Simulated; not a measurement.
Results of a calculation; reference values are marked as such.
All-electron atom: Bh III in [Rn] 5f14 6d4 7s1. Level of theory: scalar-relativistic Kohn-Sham, Wu-Cohen GGA, spin-polarised, spherical densities, point nucleus; open shells are filled with parallel spins first (spin-orbit coupling, left out, can overturn this in heavy ions) (a radial shooting solver on a logarithmic mesh with Libxc functionals).

Normalised radial functions P(r) = r R(r), r in bohr:

r          6p down    5f up
0.0004705   0.0015   0.0000
0.0006427   0.0024   0.0000
0.0008711   0.0038   0.0000
0.00119     0.0061   0.0000
0.001626    0.0097   0.0000
0.002203    0.0154   0.0000
0.00301     0.0245   0.0000
0.004112    0.0384   0.0000
0.005618    0.0591   0.0001
0.007614    0.0876   0.0002
0.0104      0.1257   0.0005
0.01421     0.1688   0.0014
0.01926     0.2035   0.0040
0.02631     0.2066   0.0112
0.03594     0.1424   0.0299
0.04871    -0.0040   0.0721
0.06655    -0.1960   0.1615
0.09092    -0.2850   0.3172
0.1242     -0.1087   0.5217
0.1683      0.2469   0.6655
0.23        0.3778   0.5651
0.3142     -0.0371   0.0803
0.4258     -0.5296  -0.6151
0.5817     -0.3390  -1.1353
0.7947      0.4723  -1.1581
1.077       1.0167  -0.8250
1.471       0.9040  -0.4279
2.01        0.4615  -0.1617
2.746       0.1397  -0.0417
3.722       0.0237  -0.0067
5.085       0.0017  -0.0005
6.946       0.0000  0.0000

6p down: eigenvalue -61.012 eV, 4 radial nodes at r = 0.0484, 0.137, 0.308, 0.670 bohr, <r> = 1.31 bohr, 90 % of the charge inside 1.88 bohr. 5f up: eigenvalue -54.956 eV, 1 radial node at r = 0.326 bohr, <r> = 0.833 bohr, 90 % of the charge inside 1.28 bohr.

Time and hardware: the run behind this took 0.46 s on one thread (processor not recorded).
